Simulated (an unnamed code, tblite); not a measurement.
Removing and adding an electron: Hf(C7H7)(C5H4Me) (C13H14Hf). The state is a singlet with charge 0. Geometry: PBE-D4/def2-SVP. The unnamed code, gas phase; energy differences of separate SCF runs; the oxidised species was run as a doublet alone; the reduced species was run as a doublet alone.

| atom | x (Å) | y (Å) | z (Å) |
| --- | --- | --- | --- |
| Hf1 | -0.0989 | 0.4787 | -0.0906 |
| C2 | -0.3512 | 0.5672 | 2.2232 |
| C3 | 1.0054 | 0.1774 | 1.9325 |
| C4 | 1.9334 | 0.7771 | 1.0073 |
| C5 | 1.7327 | 1.9112 | 0.1423 |
| C6 | 0.5549 | 2.7264 | -0.0114 |
| C7 | -0.7120 | 2.6100 | 0.6630 |
| C8 | -1.1152 | 1.6497 | 1.6583 |
| H9 | -0.9025 | -0.1018 | 2.9002 |
| H10 | 1.3476 | -0.7501 | 2.4152 |
| H11 | 2.8887 | 0.2464 | 0.8823 |
| H12 | 2.5562 | 2.1308 | -0.5529 |
| H13 | 0.6028 | 3.4860 | -0.8057 |
| H14 | -1.5010 | 3.2927 | 0.3141 |
| H15 | -2.1708 | 1.6968 | 1.9634 |
| C16 | -0.2511 | -1.9264 | -0.8315 |
| C17 | 0.3043 | -3.0649 | -0.0236 |
| C18 | -1.5898 | -1.4136 | -0.7732 |
| C19 | -1.7327 | -0.3910 | -1.7656 |
| C20 | -0.4805 | -0.2613 | -2.4440 |
| C21 | 0.4301 | -1.2044 | -1.8673 |
| H22 | 1.3972 | -2.9658 | 0.1268 |
| H23 | 0.1276 | -4.0343 | -0.5384 |
| H24 | -0.1720 | -3.1297 | 0.9744 |
| H25 | -2.3741 | -1.7611 | -0.0879 |
| H26 | -2.6439 | 0.1849 | -1.9733 |
| H27 | -0.2584 | 0.4319 | -3.2656 |
| H28 | 1.4731 | -1.3625 | -2.1720 |

In the def2 sets Hf takes a core potential; there is no spin–orbit coupling. The xTB rows come from tblite.

Problem. Estimate orbital energies and vertical ionisation energies and electron affinities at: GFN1-xTB; GFN2-xTB; PBE-D4/def2-SVP; PBE0-D4/def2-SVP.

Solution. 
```csv
level,−HOMO (eV),vertical IE (eV),−LUMO (eV),vertical EA (eV),HOMO–LUMO gap (eV),IE − EA (eV),remarks
GFN1-xTB,8.99,11.43,7.72,5.05,1.28,6.38,–
GFN2-xTB,8.57,10.82,7.96,5.67,0.60,5.15,–
PBE-D4/def2-SVP,4.28,6.70,1.89,-0.34,2.40,7.04,HOMO above zero (-1 doublet)
PBE0-D4/def2-SVP,5.11,6.72,0.95,-0.37,4.16,7.09,HOMO above zero (-1 doublet)
```

   A HOMO above zero means that the electron is unbound at that level or that self-interaction error raises the level; the energy of removing that electron tells which. Raw xTB energy differences between charge states are shifted by several eV; the methods need an empirical correction for them. Sets without diffuse functions give affinities that are too small. A negative affinity means that the extra electron isn't bound; its size then hangs on the basis.

Wall-clock times with 28 atoms in the input: PBE-D4/def2-SVP single point in the unnamed code (3 runs), 9 to 71 s each on 4 threads; PBE0-D4/def2-SVP single point in the unnamed code (3 runs), 15 s to 11 min each on 4 threads. They ran on Arm Neoverse V1. Each time covers all that its run computed. The hosts were shared, so the times are rough. The unnamed code was a development build.
